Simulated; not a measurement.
A set of 12 reactions (atomization), with CCSD(T)/CBS values in kJ/mol:

```tsv
reaction	ΔE
`OC1(S)NB1F` → B• + C• + F• + 3 H• + N• + O• + S•	3500.9
`[CH3][Ga]([CH3])[F]` → 2 C• + F• + Ga• + 6 H•	3601.9
`OC(F)=C(F)F` → 2 C• + 3 F• + H• + O•	2863.0
`C[S+](C)[In-]([OH])([OH])[OH]` → 2 C• + 9 H• + In• + 3 O• + S•	5643.9
`C[N]([GeH3])BF` → B• + C• + F• + Ge• + 7 H• + N•	4312.9
`[SiH3][N]([SiH3])[In]([N]([SiH3])[SiH3])[N]([SiH3])[SiH3]` → 18 H• + In• + 3 N• + 6 Si•	8761.6
`O=C=NP` → C• + 2 H• + N• + O• + P•	2330.0
`[F][GeH2][Cl]` → Cl• + F• + Ge• + 2 H•	1462.9
`C[N]([GeH2][GaH2])[GeH]([OH])[SnH3]` → C• + Ga• + 2 Ge• + 12 H• + N• + O• + Sn•	5664.2
`[F][Zn][CH2]BCl` → B• + C• + Cl• + F• + 3 H• + Zn (atom)	2719.8
`FC(Cl)(I)I` → C• + Cl• + F• + 2 I•	1279.5
`[SiH3]C1[SiH2]S1` → C• + 6 H• + S• + 2 Si•	3227.4
```

Program: an electronic-structure code. Geometries: PBE0-D4/def2-TZVP. ΔE: electronic, gas phase. CCSD(T)/CBS is the MP2 limit (def2-TZVPP, def2-QZVPP) plus CCSD(T) − MP2 in def2-TZVPP, frozen cores. This one scheme is used for every species, atoms too. Functionals use def2-TZVPP. B3LYP here is the variant with VWN-RPA as its local correlation; programs differ in this. Open shells (•) are unrestricted, without spin–orbit coupling. Spin–orbit coupling would lower the free atoms: a little for B, C, Cl, F, O, S, Si; clearly for Ga, Ge; strongly for I, In, Sn. def2 core potentials past Kr. For Ga, Ge, I, In, Sn outer-core shells are correlated without core-valence functions, so the limit isn't a true one: a few kJ/mol of doubt a bond, and 10 to 20 or more in all where bonds break to atoms. Scalar relativity is left out up to krypton. One conformer a species, not always the lowest. Close contacts that the SMILES don't draw, and that count in the energies: O···Ga 2.12 Å in `C[N]([GeH2][GaH2])[GeH]([OH])[SnH3]`.

**Question.** Give the mean, mean absolute and largest difference (level minus CCSD(T)/CBS, kJ/mol) for: PBE0-D4, B3LYP-D4, ωB97M-V, PBE, r2SCAN, PBE0, CCSD/def2-TZVPP, CCSD(T)/def2-TZVPP, HF/def2-QZVPP, MP2/def2-QZVPP, SCS-MP2/def2-QZVPP, HF/CBS(def2), MP2/CBS(def2), CCSD/CBS(def2). (An estimate is asked.)

**Answer.** The calculation gave: 
| level | mean | mean absolute | largest |
| --- | --- | --- | --- |
| PBE0-D4 | -25.0 | 50.9 | -191.0 |
| B3LYP-D4 | -26.2 | 36.8 | -87.9 |
| ωB97M-V | -3.8 | 27.4 | -65.3 |
| PBE | 22.2 | 87.0 | -257.3 |
| r2SCAN | -9.9 | 33.2 | -136.7 |
| PBE0 | -51.2 | 67.8 | -287.3 |
| CCSD/def2-TZVPP | -176.4 | 176.4 | -382.6 |
| CCSD(T)/def2-TZVPP | -109.9 | 109.9 | -271.9 |
| HF/def2-QZVPP | -1127.7 | 1127.7 | -2398.9 |
| MP2/def2-QZVPP | 24.8 | 55.6 | 110.4 |
| SCS-MP2/def2-QZVPP | 10.8 | 17.1 | 45.1 |
| HF/CBS(def2) | -1126.6 | 1126.6 | -2394.8 |
| MP2/CBS(def2) | 69.1 | 70.7 | 148.6 |
| CCSD/CBS(def2) | -66.5 | 66.5 | -110.7 |

The largest T1 diagnostic in the set is 0.017, for Zn (atom) (customary mark 0.02).

CCSD(T)/CBS is a level of theory with its own doubt, and the functionals carry their triple-zeta basis error, so these figures describe this set and don't rank the functionals.

Wall-clock times of runs on species here (5 to 28 atoms): PBE0-D4/def2-TZVPP single point (12 runs), 1.5 to 6.5 s each on 2 to 11 threads, plus one NVIDIA H100 GPU for 3 of the runs; B3LYP-D4/def2-TZVPP single point (12 runs), 2.1 to 9.5 s each on 2 to 11 threads, plus one NVIDIA H100 GPU for 3 of the runs; wB97M-V/def2-TZVPP single point (12 runs), 4.6 to 21 s each on 2 to 11 threads, plus one NVIDIA H100 GPU for 3 of the runs; MP2/def2-QZVPP single point (11 runs), 7.5 to 54 s each on 2 to 11 threads, plus one NVIDIA H100 GPU for 3 of the runs; CCSD(T)/def2-TZVPP single point (11 runs), 11 s to 8.6 min each on 2 to 11 threads, plus one NVIDIA H100 GPU for 3 of the runs; PBE0-D4/def2-TZVP vibrational analysis (9 runs), 28 s to 3.8 min each on 2 to 4 threads, plus one NVIDIA H100 GPU for one of the runs. They ran on various AMD EPYC, Arm Neoverse and Intel Xeon processors (where recorded). Some hosts and some GPUs were shared, and the program was a development build.
